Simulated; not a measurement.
**Nudged elastic band run: CH5Cl2In**

The input (input.yaml):

```yaml
crystal:
  periodic: [false, false, false]
  atoms:
    - { symbol: In, position_ang: [0.05748, 0.092105, 0.393916] }
    - { symbol: C, position_ang: [0.049893, 0.397774, 2.527536] }
    - { symbol: H, position_ang: [-0.893296, -0.004361, 2.940083] }
    - { symbol: H, position_ang: [0.9249, -0.121461, 2.959747] }
    - { symbol: H, position_ang: [0.120343, 1.483931, 2.723989] }
    - { symbol: Cl, position_ang: [2.024556, -0.022231, -0.923054] }
    - { symbol: Cl, position_ang: [-1.894789, -0.062575, -0.946979] }
    - { symbol: H, position_ang: [-0.714472, -2.544036, 0.475555] }
    - { symbol: H, position_ang: [-0.146813, -2.686444, 0.978807] }
basis:
  gaussian: { orbitals: def2-SVP }
hamiltonian:
  xc: pbe
  dispersion: d4
neb:
  order_check: false
  images: 7
  f_tol: 0.05
  max_iterations: 60
  final_atoms:
    - { symbol: In, position_ang: [-0.18961269, -0.81147031, -0.39639809] }
    - { symbol: C, position_ang: [0.06039632, -0.22324816, 2.60717164] }
    - { symbol: H, position_ang: [-0.88047459, 0.18503797, 2.18578225] }
    - { symbol: H, position_ang: [0.13802813, 0.11278678, 3.65923263] }
    - { symbol: H, position_ang: [0.93797634, 0.16658191, 2.05405287] }
    - { symbol: Cl, position_ang: [1.75987032, 0.44499697, -0.86398088] }
    - { symbol: Cl, position_ang: [-2.15268462, 0.49967164, -0.55816635] }
    - { symbol: H, position_ang: [-0.19487685, -2.51087508, -0.15172598] }
    - { symbol: H, position_ang: [0.04917965, -1.33077971, 2.59363191] }
  initial_path:
    images:
      - { positions_ang: [[0.05748, 0.092105, 0.393916], [0.049893, 0.397774, 2.527536], [-0.893296, -0.004361, 2.940083], [0.9249, -0.121461, 2.959747], [0.120343, 1.483931, 2.723989], [2.024556, -0.022231, -0.923054], [-1.894789, -0.062575, -0.946979], [-0.714472, -2.544036, 0.475555], [-0.146813, -2.686444, 0.978807]] }
      - { positions_ang: [[0.04247447, 0.05417052, 0.29115529], [0.03605274, 0.31396039, 2.52313222], [-0.92053619, -0.06296039, 2.92862795], [0.88592235, -0.24656618, 2.9485185], [0.14415172, 1.38841425, 2.7507092], [2.0463558, -0.04084116, -1.00086894], [-1.94959616, -0.0820316, -1.01950742], [-0.59793577, -2.40174911, 0.53882394], [-0.15908696, -2.38969472, 1.16900926]] }
      - { positions_ang: [[0.02746894, 0.01623603, 0.18839458], [0.02221249, 0.23014678, 2.51872844], [-0.94777639, -0.12155979, 2.9171729], [0.84694469, -0.37167136, 2.93729001], [0.16796045, 1.29289749, 2.7774294], [2.0681556, -0.05945132, -1.07868388], [-2.00440332, -0.10148819, -1.09203584], [-0.48139954, -2.25946221, 0.60209288], [-0.17136092, -2.09294543, 1.35921151]] }
      - { positions_ang: [[0.0124634, -0.02169845, 0.08563386], [0.00837223, 0.14633317, 2.51432466], [-0.97501658, -0.18015918, 2.90571785], [0.80796704, -0.49677654, 2.92606151], [0.19176917, 1.19738074, 2.8041496], [2.08995539, -0.07806148, -1.15649882], [-2.05921048, -0.12094479, -1.16456426], [-0.36486331, -2.11717532, 0.66536183], [-0.18363487, -1.79619615, 1.54941377]] }
      - { positions_ang: [[-0.00254213, -0.05963293, -0.01712685], [-0.00546802, 0.06251956, 2.50992088], [-1.00225678, -0.23875858, 2.8942628], [0.76898939, -0.62188171, 2.91483302], [0.2155779, 1.10186398, 2.8308698], [2.11175519, -0.09667164, -1.23431376], [-2.11401763, -0.14040138, -1.23709268], [-0.24832708, -1.97488843, 0.72863077], [-0.19590883, -1.49944687, 1.73961603]] }
      - { positions_ang: [[-0.04930977, -0.24759228, -0.11194466], [0.01099806, -0.00892237, 2.53423357], [-0.97181123, -0.13280944, 2.71714266], [0.61124907, -0.43821459, 3.10093292], [0.39617751, 0.86804346, 2.63666557], [2.02378397, 0.03874552, -1.14173054], [-2.12368438, 0.01961687, -1.0673611], [-0.23496452, -2.10888509, 0.50854158], [-0.13463671, -1.45728008, 1.95312]] }
      - { positions_ang: [[-0.09607741, -0.43555162, -0.20676247], [0.02746415, -0.0803643, 2.55854626], [-0.94136569, -0.0268603, 2.54002252], [0.45350876, -0.25454747, 3.28703282], [0.57677712, 0.63422295, 2.44246133], [1.93581275, 0.17416267, -1.04914732], [-2.13335113, 0.17963513, -0.89762952], [-0.22160196, -2.24288175, 0.28845239], [-0.07336459, -1.41511329, 2.16662397]] }
      - { positions_ang: [[-0.14284505, -0.62351096, -0.30158028], [0.04393024, -0.15180623, 2.58285895], [-0.91092014, 0.07908883, 2.36290239], [0.29576844, -0.07088035, 3.47313273], [0.75737673, 0.40040243, 2.2482571], [1.84784154, 0.30957982, -0.9565641], [-2.14301788, 0.33965338, -0.72789794], [-0.20823941, -2.37687842, 0.06836321], [-0.01209247, -1.3729465, 2.38012794]] }
      - { positions_ang: [[-0.18961269, -0.81147031, -0.39639809], [0.06039632, -0.22324816, 2.60717164], [-0.88047459, 0.18503797, 2.18578225], [0.13802813, 0.11278678, 3.65923263], [0.93797634, 0.16658191, 2.05405287], [1.75987032, 0.44499697, -0.86398088], [-2.15268462, 0.49967164, -0.55816635], [-0.19487685, -2.51087508, -0.15172598], [0.04917965, -1.33077971, 2.59363191]] }
```

Command:

```bash
$ dft run input.yaml --threads 2 --pin off --max-ram 3072MiB --backend cpu --events-out ev --progress --plain --runs-dir out
```

Output, in part (warnings, iteration lines, the closing report on the highest movable image, with atoms numbered from 0):

```
NEB end point (image 0): max|allowed force component| = 1.002e-2 eV/Å (the criterion of neb.relax_end_points is 1.000e-2)
NEB end point (image 8): max|allowed force component| = 1.336e-2 eV/Å (the criterion of neb.relax_end_points is 1.000e-2)
NEB iter   1: max|band force component| = 1.475e1 eV/Å  barrier→ = 5.0895 eV  barrier← = 5.5524 eV  Δτ_max = 0.2000 Å  (239 SCF iters)
NEB iter   2: max|band force component| = 3.828e0 eV/Å  barrier→ = 2.4151 eV  barrier← = 2.8781 eV  Δτ_max = 0.2000 Å  (224 SCF iters)
NEB iter   3: max|band force component| = 1.327e0 eV/Å  barrier→ = 1.4066 eV  barrier← = 1.8696 eV  Δτ_max = 0.2000 Å  (195 SCF iters)
NEB iter   4: max|band force component| = 3.410e0 eV/Å  barrier→ = 1.9706 eV  barrier← = 2.4335 eV  Δτ_max = 0.1025 Å  (196 SCF iters)
NEB iter   5: max|band force component| = 9.915e-1 eV/Å  barrier→ = 1.9703 eV  barrier← = 2.4333 eV  Δτ_max = 0.1971 Å  (192 SCF iters)
NEB iter   6: max|band force component| = 6.176e-1 eV/Å  barrier→ = 1.5041 eV  barrier← = 1.9671 eV  Δτ_max = 0.1903 Å  (191 SCF iters)
NEB iter   7: max|band force component| = 8.815e-1 eV/Å  barrier→ = 1.3575 eV  barrier← = 1.8204 eV  Δτ_max = 0.0967 Å  (186 SCF iters)
NEB iter   8: max|band force component| = 5.238e-1 eV/Å  barrier→ = 1.2012 eV  barrier← = 1.6642 eV  Δτ_max = 0.0552 Å  (188 SCF iters)
NEB iter   9: max|band force component| = 1.849e0 eV/Å  barrier→ = 1.2368 eV  barrier← = 1.6998 eV  CI = image 3  Δτ_max = 0.0984 Å  (191 SCF iters)
NEB iter  10: max|band force component| = 1.653e0 eV/Å  barrier→ = 1.2946 eV  barrier← = 1.7576 eV  CI = image 3  Δτ_max = 0.1958 Å  (190 SCF iters)
NEB iter  11: max|band force component| = 1.557e0 eV/Å  barrier→ = 1.5089 eV  barrier← = 1.9719 eV  CI = image 3  Δτ_max = 0.1919 Å  (183 SCF iters)
NEB iter  12: max|band force component| = 1.129e0 eV/Å  barrier→ = 1.9968 eV  barrier← = 2.4597 eV  CI = image 3  Δτ_max = 0.1971 Å  (196 SCF iters)
NEB iter  13: max|band force component| = 9.430e-1 eV/Å  barrier→ = 2.0287 eV  barrier← = 2.4917 eV  CI = image 3  Δτ_max = 0.1762 Å  (192 SCF iters)
NEB iter  14: max|band force component| = 4.029e-1 eV/Å  barrier→ = 1.9443 eV  barrier← = 2.4073 eV  CI = image 3  Δτ_max = 0.0852 Å  (187 SCF iters)
NEB iter  15: max|band force component| = 4.111e-1 eV/Å  barrier→ = 1.9661 eV  barrier← = 2.4291 eV  CI = image 3  Δτ_max = 0.0424 Å  (185 SCF iters)
NEB iter  16: max|band force component| = 2.580e-1 eV/Å  barrier→ = 1.9514 eV  barrier← = 2.4143 eV  CI = image 3  Δτ_max = 0.0399 Å  (189 SCF iters)
NEB iter  17: max|band force component| = 5.031e-2 eV/Å  barrier→ = 1.9404 eV  barrier← = 2.4033 eV  CI = image 3  Δτ_max = 0.0362 Å  (174 SCF iters)
NEB iter  18: max|band force component| = 5.352e-2 eV/Å  barrier→ = 1.9387 eV  barrier← = 2.4017 eV  CI = image 3  Δτ_max = 0.0181 Å  (181 SCF iters)
NEB iter  19: max|band force component| = 4.777e-2 eV/Å  barrier→ = 1.9377 eV  barrier← = 2.4007 eV  CI = image 3  Δτ_max = 0.0181 Å  (184 SCF iters)
NEB iter  20: max|band force component| = 6.803e-2 eV/Å  barrier→ = 1.9368 eV  barrier← = 2.3998 eV  CI = image 3  Δτ_max = 0.0362 Å  (29 SCF iters)
NEB iter  21: max|band force component| = 7.163e-2 eV/Å  barrier→ = 1.9348 eV  barrier← = 2.3978 eV  CI = image 3  Δτ_max = 0.0724 Å  (183 SCF iters)
NEB iter  22: max|band force component| = 7.730e-2 eV/Å  barrier→ = 1.9309 eV  barrier← = 2.3939 eV  CI = image 3  Δτ_max = 0.0724 Å  (184 SCF iters)
NEB iter  23: max|band force component| = 8.540e-2 eV/Å  barrier→ = 1.9272 eV  barrier← = 2.3902 eV  CI = image 3  Δτ_max = 0.0724 Å  (186 SCF iters)
NEB iter  24: max|band force component| = 7.800e-2 eV/Å  barrier→ = 1.9242 eV  barrier← = 2.3872 eV  CI = image 3  Δτ_max = 0.0724 Å  (187 SCF iters)
NEB iter  25: max|band force component| = 8.429e-2 eV/Å  barrier→ = 1.9214 eV  barrier← = 2.3843 eV  CI = image 3  Δτ_max = 0.0730 Å  (186 SCF iters)
NEB iter  26: max|band force component| = 7.561e-2 eV/Å  barrier→ = 1.9194 eV  barrier← = 2.3823 eV  CI = image 3  Δτ_max = 0.0729 Å  (183 SCF iters)
NEB iter  27: max|band force component| = 1.648e-1 eV/Å  barrier→ = 1.9227 eV  barrier← = 2.3856 eV  CI = image 3  Δτ_max = 0.0363 Å  (185 SCF iters)
NEB iter  28: max|band force component| = 9.187e-2 eV/Å  barrier→ = 1.9186 eV  barrier← = 2.3816 eV  CI = image 3  Δτ_max = 0.0721 Å  (189 SCF iters)
NEB iter  29: max|band force component| = 3.633e-2 eV/Å  barrier→ = 1.9172 eV  barrier← = 2.3801 eV  CI = image 3  Δτ_max = 0.0000 Å  (377 SCF iters)
Total energy: -31317.29507981 eV, -1150.8893665579 hartree
Atom 0 at    -0.091669    -0.380876     0.027103 Å, force     0.001035    -0.001680     0.004872 eV/Å
Atom 1 at    -0.050788    -0.055637     2.372702 Å, force     0.024360    -0.025886    -0.003515 eV/Å
Atom 2 at    -1.030253     0.423018     2.566458 Å, force    -0.008934     0.015797     0.008174 eV/Å
Atom 3 at     0.091056    -0.830879     3.163104 Å, force    -0.006497     0.007312    -0.004083 eV/Å
Atom 4 at     0.786347     0.661687     2.486564 Å, force    -0.009738     0.004346     0.000909 eV/Å
Atom 5 at     1.885652     0.328971    -1.023053 Å, force    -0.001850     0.000108     0.001381 eV/Å
Atom 6 at    -2.232020    -0.067766    -0.887526 Å, force     0.000916    -0.001275     0.000407 eV/Å
Atom 7 at     0.110773    -2.172682     0.819256 Å, force    -0.000615    -0.002450    -0.000763 eV/Å
Atom 8 at     0.058704    -1.373133     1.604992 Å, force     0.001323     0.003729    -0.007382 eV/Å
Dipole moment:     0.028451    -0.084365     0.592777 e Å
```

The forces met the threshold. The band force fell under the threshold earlier too, but the program's further tests of the path sent the band on. Neighbouring images differ by up to 1.8 eV, so the band resolves the path poorly. A vibrational analysis at the climbing image gives one clearly imaginary mode, 1673i cm⁻¹: a first-order saddle point. The orbitals stay closed-shell, which can raise the energy where a bond breaks towards radicals; this wasn't checked here.

Final band (atoms are numbered from 1 in the order of the input):

```
image  path coordinate (Å)  energy (eV)  In1–C2 (Å)  H8–H9 (Å)  In1–H8 (Å)
    0                 0.00         0.00        2.16       0.77        2.75
    1                 1.14         0.01        2.16       0.77        2.74
    2                 2.28         0.15        2.17       0.77        2.62
    3                 3.41         1.92        2.37       1.12        1.97
    4                 3.97         0.51        2.65       1.61        1.79
    5                 4.52        -0.24        3.01       2.05        1.72
    6                 5.07        -0.41        3.16       2.50        1.72
    7                 5.62        -0.46        3.11       2.81        1.72
    8                 6.17        -0.46        3.07       3.00        1.72
```

Run time: 6.4 min on 2 threads of Arm Neoverse V1, on a shared host, peak memory 0.15 GiB.
